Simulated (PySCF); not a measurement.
How PBE and PBE0 compare on the HOMO–LUMO gap of the Kohn–Sham levels of molecules with a metal or metalloid centre.

Values in eV, from PySCF. Where two bases are given, the first is that of PBE. PBE0 is a level with its own limits.

| system | basis | PBE | PBE0 | PBE − PBE0 |
|---|---|---|---|---|
| Te(Cl)4 singlet | def2-TZVP | 3.02 | 4.80 | -1.79 |
| In(Et)3 singlet | def2-SVP | 3.36 | 5.18 | -1.82 |
| Si(H)2(OMe)(SiMe3) singlet | def2-SVP | 5.70 | 7.83 | -2.12 |
| Zn(OH)(GeH3) singlet | def2-TZVP | 5.05 | 7.12 | -2.07 |
| Si(H)(Et)(OH)(OMe) singlet | def2-TZVP | 6.24 | 8.50 | -2.26 |
| B(H)(OMe)(OSiH3) singlet | def2-TZVP | 6.70 | 9.07 | -2.37 |
| F[SiH](F)/C=[CH]/[Ge]([Cl])([Cl])[Cl] singlet | def2-TZVP | 4.72 | 6.98 | -2.26 |
| Ga(F)(Br)(Me) singlet | def2-TZVP | 5.35 | 7.44 | -2.09 |
| Ga(H)(F)2(OH2) singlet | def2-TZVP | 6.79 | 9.36 | -2.57 |
| Ge(I)(NH2) singlet | def2-TZVP | 3.26 | 5.02 | -1.75 |
| Cd(H)(Cl) singlet | def2-TZVP | 5.45 | 7.68 | -2.23 |
| Ga(Et)(OH)(OEt) singlet | def2-SVP | 5.04 | 7.49 | -2.45 |
| Al(H)(Vi)(OH) singlet | def2-TZVP | 4.65 | 6.74 | -2.09 |
| Si(CCH)(Cl)(H)2 singlet | def2-TZVP | 5.48 | 7.64 | -2.15 |
| In(CF3)(F)2 singlet | def2-TZVP | 4.46 | 6.86 | -2.40 |
| Zn(Et)(SMe) singlet | def2-TZVP | 4.00 | 5.93 | -1.93 |
| Si(H)(Br)(Me)2 singlet | def2-TZVP | 6.42 | 8.61 | -2.19 |
| Ge(H)(OMe)2(OEt) singlet | def2-SVP | 6.41 | 9.12 | -2.71 |
| In(F)2(Cl) singlet | def2-TZVP | 4.09 | 6.47 | -2.38 |
| Si(Cl)2(F)(iPr) singlet | def2-TZVP | 7.01 | 9.34 | -2.33 |
| Ga(H)(OAc)2 singlet | def2-TZVP | 5.65 | 8.32 | -2.67 |
| diisopropyl telluride singlet | def2-SVP | 3.26 | 5.15 | -1.89 |
| hexafluorodisilane singlet | def2-TZVP | 7.05 | 9.48 | -2.42 |
| F[Si](F)(F)c1ccc([SiH3])cc1 singlet | def2-SVP | 4.64 | 6.47 | -1.83 |

The mean difference from PBE0 is -2.20 eV (median -2.21) and the mean absolute one 2.20 eV (median 2.21); PBE lies above in 0 and below in 24 of 24 cases. It is closest for Ge(I)(NH2) singlet (-1.75), Te(Cl)4 singlet (-1.79), In(Et)3 singlet (-1.82) and furthest off for Ge(H)(OMe)2(OEt) singlet (-2.71), Ga(H)(OAc)2 singlet (-2.67), Ga(H)(F)2(OH2) singlet (-2.57).
